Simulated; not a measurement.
Single points on Au(CO)Me (C₂H₃AuO).

```yaml
crystal:
  periodic: [false, false, false]
  atoms:
    - {symbol: Au, position_ang: [-0.006573, 0.007174, 0.615702]}
    - {symbol: C, position_ang: [-0.025682, 0.037303, 2.579402]}
    - {symbol: O, position_ang: [-0.036067, 0.056674, 3.710606]}
    - {symbol: C, position_ang: [0.014080, -0.021317, -1.430473]}
    - {symbol: H, position_ang: [-1.010460, -0.056264, -1.835058]}
    - {symbol: H, position_ang: [0.557908, -0.902456, -1.807869]}
    - {symbol: H, position_ang: [0.506784, 0.878897, -1.832311]}
basis:
  gaussian: {orbitals: def2-TZVP, initial_orbitals: start.molden}
hamiltonian: {xc: {name: LC-wPBE, parameters: {omega: 0.3/bohr}}}
scf: {omitted_lower_state_checks: [starts]}
output: {orbitals: {seedname: orbitals}}
```

The file start.molden holds the orbitals of an earlier run on this structure, at another level or in another basis.

```sh
$ dft run in.yaml --threads 4 --pin off --events-out ev --progress --plain --max-ram 3916MiB
```

It prints (some lines left out):

```
Functional definition: LC-wPBE
1001 factors; their error is unknown
248 factors; integrals over basis functions are off by at most 1.7e-5 eV
mean field evaluation 1: about -7863.4919 eV, gradient 7.7e0 eV
mean field evaluation 2: about -7863.5534 eV, gradient 8.1e-2 eV
mean field evaluation 4: about -7863.5383 eV, gradient 1.9e-4 eV
mean field -7863.53826274 eV, -288.9797010579 hartree, gradient 2.4e-5 eV, S^2 0.000000; 0 other end points of the search recorded, 0 dependent functions left out
reference -7863.53826275 eV, -288.9797010583 hartree; 21, 21 occupied and 130, 130 virtual orbitals, 1001 factors
Total energy: -7863.53826275 eV, -288.9797010583 hartree
Checks for a lower state left out: starts
```

It took 1.2 s on 4 threads of Arm Neoverse V2 on a shared host.

The first input with `hamiltonian: {xc: {name: BHLYP}, dispersion: d4}` (abridged; 1.3 s):

```
Functional definition: BHLYP
mean field -7859.33650794 eV, -288.8252894171 hartree, gradient 2.6e-5 eV, S^2 0.000000
Total energy: -7859.50062625 eV, -288.8313206540 hartree
Checks for a lower state left out: starts
```

First input, but with `hamiltonian: {xc: {name: LC-wPBE, parameters: {omega: 0.2/bohr}}}` (abridged; 1.1 s):

```
Functional definition: LC-wPBE
mean field -7863.38008605 eV, -288.9738881719 hartree, gradient 1.5e-5 eV, S^2 0.000000
Total energy: -7863.38008608 eV, -288.9738881729 hartree
Checks for a lower state left out: starts
```

The first input with `hamiltonian: {xc: {name: LC-wPBE, parameters: {omega: 0.1/bohr}}}` (abridged; 1.4 s):

```
Functional definition: LC-wPBE
mean field -7862.93814027 eV, -288.9576469639 hartree, gradient 9.8e-6 eV, S^2 0.000000
Total energy: -7862.93814039 eV, -288.9576469684 hartree
Checks for a lower state left out: starts
```

The first input with `gaussian: {orbitals: def2-TZVPD, initial_orbitals: start.molden}`, `hamiltonian: {xc: r2scan, dispersion: d4}` (abridged; 2.6 s):

```
Functional definition: r2SCAN
mean field -7865.21220846 eV, -289.0412174285 hartree, gradient 2.2e-5 eV, S^2 0.000000
Total energy: -7865.24020979 eV, -289.0422464584 hartree
Checks for a lower state left out: starts
```

First input, but with `gaussian: {orbitals: def2-TZVPD, initial_orbitals: start.molden}`, `hamiltonian: {xc: pbe, dispersion: d4}` (abridged; 1.5 s):

```
Functional definition: PBE
mean field -7862.14105570 eV, -288.9283546463 hartree, gradient 6.3e-6 eV, S^2 0.000000
Total energy: -7862.26342771 eV, -288.9328517350 hartree
Checks for a lower state left out: starts
```

The first input with `hamiltonian: {xc: {name: r2SCANh}, dispersion: d4}` (abridged; 2.4 s):

```
Functional definition: r2SCANh
mean field -7864.18443598 eV, -289.0034474865 hartree, gradient 2.2e-5 eV, S^2 0.000000
Total energy: -7864.21473630 eV, -289.0045610029 hartree
Checks for a lower state left out: starts
```

Geometry: PBE0-D4/def2-SVP.

In the def2 sets Au takes a core potential; there is no spin–orbit coupling.
